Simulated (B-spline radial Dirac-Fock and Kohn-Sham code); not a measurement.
# Md¹³⁺: scattering cross sections and density moments

System: the Md¹³⁺ ion, configuration 1s2 2s2 2p6 3s2 3p6 3d10 4s2 4p6 4d10 4f14 5s2 5p6 5d10 5f6 6s2 6p2.

The computed values come from a radial finite-basis atomic code: Dirac-Fock densities.

| Item | Value |
| --- | --- |
| Sum of ⟨r⟩ | 33.96 bohr |
| Sum of ⟨r²⟩ | 23.65 bohr² |
| Sum of ⟨1/r⟩ | 929.62 per bohr |
| Langevin diamagnetic susceptibility | -18.7 × 10⁻⁶ cm³/mol |
| Lamb shielding (α²/3)Σ⟨1/r⟩ | 16500 ppm |

Coherent scattering is the Thomson cross section weighted by f₀², without anomalous dispersion; incoherent scattering is Klein-Nishina weighted by S. The Lamb formula is the non-relativistic shielding expression. Electron correlation is left out. A dash stands where the photon energy is too low for the impulse approximation behind that column.

```
hν (keV)  coherent (b)  incoherent (b)  incoherent per electron (b)
       1          5086               –                            –
      10          2569           11.71                        0.133
 17.4793          1518           18.79                        0.213
      30         781.6           25.78                        0.293
      50         382.0           31.27                        0.355
     200         38.80           32.07                        0.364
     500         7.337           24.51                        0.278
    1000         1.967           18.29                        0.208
```

Incoherent scattering overtakes coherent scattering between 200 and 500 keV.
